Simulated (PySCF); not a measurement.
Intended: C$_{2}$H$_{5}$ (SMILES [CH2-]C), charge -1, singlet, at a GFN2-xTB geometry (in this run its highest filled SCF level lies above zero, so its values depend strongly on the basis, on diffuse functions most of all), M062X/6-31G, TDA (PySCF).

The PySCF input:
```python
from pyscf import gto, scf, dft, tdscf

mol = gto.Mole()
mol.atom = '''
    C    -0.010306    0.120392    0.842392
    C     0.007773    0.030426   -0.681039
    H    -0.900603   -0.502183    1.184667
    H     0.877217   -0.494407    1.205306
    H     0.017890   -0.994146   -1.166430
    H    -0.873090    0.539050   -1.106087
    H     0.893784    0.546778   -1.085575
'''
mol.basis = '6-31g'
mol.charge = -1
mol.spin = 0
mol.verbose = 4
mol.build()

mf = dft.RKS(mol)
mf.xc = 'm062x'
mf.max_cycle = 2
mf.kernel()
td = mf.TDA()
td.nstates = 5
td.kernel()
td.analyze()
```

The log (banner, timings and long lists left out):

```
eigh max_cycle = 100

WARN: Ground state SCF is not converged

Excitation energies (eV)
[1.79031851 3.41870177 3.61932329 4.29204498 5.69497384]

** Singlet excitation energies and oscillator strengths **
Excited State   1:      1.79032 eV    692.53 nm  f=0.0069
       9 -> 10        0.69577
Excited State   2:      3.41870 eV    362.66 nm  f=0.0018
       9 -> 11       -0.70545
Excited State   3:      3.61932 eV    342.56 nm  f=0.0139
       9 -> 12       -0.30988
       9 -> 13        0.63163
Excited State   4:      4.29204 eV    288.87 nm  f=0.2236
       9 -> 10        0.10785
       9 -> 12       -0.62556
       9 -> 13       -0.29856
Excited State   5:      5.69497 eV    217.71 nm  f=0.0553
       9 -> 14       -0.69888

** Transition electric dipole moments (AU) **
state          X           Y           Z        Dip. S.      Osc.
  1        -0.0050      0.1476      0.3682      0.1574      0.0069
  2         0.1453      0.0007      0.0017      0.0211      0.0018
  3        -0.0012     -0.3252      0.2264      0.1570      0.0139
  4        -0.0178      0.7388      1.2570      2.1261      0.2236
  5        -0.6296     -0.0028     -0.0073      0.3965      0.0553

** Transition velocity dipole moments (imaginary part, AU) **
state          X           Y           Z        Dip. S.      Osc.
  1        -0.0001     -0.0553      0.0245      0.0037      0.0371
  2        -0.0009      0.0000     -0.0000      0.0000      0.0000
  3         0.0006     -0.1221     -0.0084      0.0150      0.0751
  4        -0.0026      0.1218      0.1761      0.0459      0.1938
  5        -0.1911     -0.0009     -0.0022      0.0365      0.1164

** Transition magnetic dipole moments (imaginary part, AU) **
state          X           Y           Z
  1        -0.6450     -0.0028     -0.0075
  2         0.0004      0.2807     -0.1359
  3        -0.3902     -0.0017     -0.0045
  4        -0.1181     -0.0005     -0.0014
  5         0.0047      0.7454     -0.6931
```

Problem. What went wrong, and how is it mended?

Solution. The response ran on an unconverged SCF. The run doesn't converge: `WARN: Ground state SCF is not converged`. Mend: converge the SCF first.
```diff
 mf.xc = 'm062x'
-mf.max_cycle = 2
 mf.kernel()
```
The mended run converges to -79.03081 Eh.
